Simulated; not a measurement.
Calculated with an electronic-structure code (gas phase, PBE0-D4/def2-TZVP geometries, no zero-point term in ΔE). CCSD(T)/CBS adds triple-zeta CCSD(T) − MP2 to the extrapolated MP2 energy (def2 sets, frozen cores). This one scheme is used for every species. Functionals use def2-TZVPP. B3LYP here is the variant with VWN-RPA as its local correlation; programs differ in this. One conformer a species, not always the lowest.

Consider the ligand exchange at the Si–O bond: `O[SiH2]C[SiH2]Cl` + NH₃ → `N[SiH2]C[SiH2]Cl` + H₂O.

```tsv
species	B3LYP-D4 energy (Eh)
`O[SiH2]C[SiH2]Cl`	-1157.00116
NH₃	-56.58929
`N[SiH2]C[SiH2]Cl`	-1137.10620
H₂O	-76.46698
```

Task: Work out ΔE.

Result: ΔE = (-1137.10620) + (-76.46698) − (-1157.00116) − (-56.58929) = 0.01727 Eh = +45.3 kJ/mol. CCSD(T)/CBS gives +42.3 kJ/mol.

Largest T1 diagnostic among the species: 0.010.

The D4 term adds −3.8 kJ/mol with B3LYP and −2.1 kJ/mol with PBE0; it sums over pairs of atoms, weighted by their polarisabilities, and B3LYP, whose exchange is more repulsive, gets the larger term. In def2-TZVPP, CCSD(T) changes the Hartree–Fock value by −7.6 kJ/mol (the triples alone add −0.7 kJ/mol) and MP2 changes it by −8.5 kJ/mol.

Wall-clock times of runs on species here (3 to 13 atoms): PBE0-D4/def2-TZVPP single point (4 runs), 0.2 to 6 s each; CCSD(T)/def2-TZVPP single point (4 runs), 0.3 s to 5.6 min each. They ran on 2 to 4 threads of various AMD EPYC and Arm Neoverse processors (where recorded). Some hosts were shared, so the times are rough. The program was a development build.
